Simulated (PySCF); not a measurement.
**How the electrostatic solvation energy scales with the dielectric constant**

System: C₃H₇BO, singlet, at a GFN2-xTB geometry. Level: B3LYP/6-31G run with PySCF. Sums are taken with unrounded values, so a last digit can differ.

IEF-PCM at a fixed geometry gives E(solvent) - E(gas) = -4.83 kcal/mol in methanol (ε = 32.613). Other solvents: chloroform (ε = 4.7113), n-hexane (ε = 1.8819).

Task: Estimate the other solvents by scaling with f(ε) = (ε - 1)/(2ε + 1) (Onsager, for a dipole).

Result: f = 0.4774 for methanol; each estimate is -4.83 × f(ε)/0.4774.
| solvent | f(ε) | estimate (kcal/mol) | IEF-PCM run (kcal/mol) |
|---|---|---|---|
| chloroform | 0.3561 | -3.61 | -3.45 |
| n-hexane | 0.1851 | -1.87 | -1.70 |
The scaling leaves out higher multipoles, the cavity's shape and the solute's polarisation. Cavity and dispersion terms are in neither column.
